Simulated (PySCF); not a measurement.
From results back to the method.

Compound: CH9GeNSi.
InChI=1S/CH9GeNSi/c2-1-4-3/h1,3-4H2,2H3

The closed-shell ground state was solved 3 times with PySCF (density fitting, gas phase), always in the pcSseg-1 basis (144 functions), with these functionals: B3LYP, BP86 and HF. Geometry: PBE0-D3(BJ)/def2-SVP, one conformer, isolated molecule. Relativistic effects, spin–orbit coupling among them, are left out although an element past zinc is present.

```csv
row,total energy (Eh),HOMO (eV),LUMO (eV),dipole (D)
P,-2464.8591,-6.01,-0.13,1.32
Q,-2461.6030,-10.75,3.76,1.34
R,-2464.6331,-7.07,0.46,1.31
```

Which functional belongs to which row?

P = BP86, Q = HF, R = B3LYP. By rising HOMO–LUMO gap: BP86 (GGA) 5.88 eV; B3LYP (global hybrid, 20 % exact exchange) 7.53 eV; HF (all exact exchange) 14.51 eV. Total energies of different functionals aren't bounds to one another; each is stationary for its own functional.

Shape of the structure used: `[NH2:1][SiH2:2][CH2:3][GeH3:4]`: N1–Si2–C3–Ge4 41°, H–N1–Si2–C3 62°, H–N1–Si2–C3 -156°.

Wall times with 13 atoms in the input: HF/pcSseg-1 NMR shielding, 7.5 s; B3LYP/pcSseg-1 NMR shielding, 12 s; BP86/pcSseg-1 NMR shielding, 16 s. They ran on one thread of Arm Neoverse V2. This isn't a like-for-like benchmark. The hosts were shared, so the times are rough.
